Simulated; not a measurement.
Starting geometry of a relaxation: GeCl4, start shape: seesaw.

```xyz
5

Ge    -0.2208    -0.3825     0.0000
Cl    -0.2208    -0.3825     2.2085
Cl    -0.2208    -0.3825    -2.2085
Cl     1.9876    -0.3825     0.0000
Cl    -1.3251     1.5301     0.0000
```
Charge 0, spin multiplicity 1.

Level of theory: PBE0/def2-TZVP, restricted as run.

After 9 energy evaluations the energy has fallen by 230.8 kJ/mol and the intended bonds are there, in a shape that is tetrahedral. The end point (Td): minimum.

Final distances Ge1–Cl2 2.117 Å, Ge1–Cl3 2.117 Å, Ge1–Cl4 2.117 Å, Ge1–Cl5 2.117 Å; angles at Ge1 109, 109, 109, 109, 109, 109°.

Bonds are judged by distance (1.2 times the sum of covalent radii, 1.32 for bridging hydrogen, 1.5 where pieces are held stiffly; atoms across a flat four-ring of two O, N, S or halogen bridges, and doubly bridged s-block atoms, are not joined).
